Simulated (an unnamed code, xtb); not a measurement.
One start relaxed at several levels (xtb for GFN2-xTB, else the unnamed code in def2-TZVP; correlated levels with the program's default frozen cores; the unnamed code runs restricted): B(O)H, start shape: bent 150.

```xyz
3

B     -0.0659    -0.1965    -0.1096
O     -0.0251     1.0409    -0.7757
H      0.0909    -0.8444     0.8852
```
Charge 0, spin multiplicity 1.

Bonds are judged by distance (1.2 times the sum of covalent radii, 1.32 for bridging hydrogen, 1.5 where pieces are held stiffly; atoms across a flat four-ring of two O, N, S or halogen bridges, and doubly bridged s-block atoms, are not joined).

```tsv
level	first stationary point	lowering from it (kcal/mol)	final structure	point group	B–O bonds (Å)	B–H bonds (Å)	lowest mode (cm⁻¹)	rough cost (core-s, shared machine)
GFN2-xTB	minimum	0.0	same bonds, linear	C∞v	1.185	1.145	707	-
HF	minimum	0.0	same bonds, linear	C∞v	1.181	1.166	863	4
MP2	minimum	0.0	same bonds, linear	C∞v	1.213	1.170	769	10
CCSD(T)	minimum	0.0	same bonds, linear	C∞v	[?]	[?]	[?]	50
```

Question: Estimate the withheld CCSD(T) entries.

Answer: 
- CCSD(T), B–O bonds (Å): 1.209
- CCSD(T), B–H bonds (Å): 1.173
- CCSD(T), lowest mode (cm⁻¹): 764
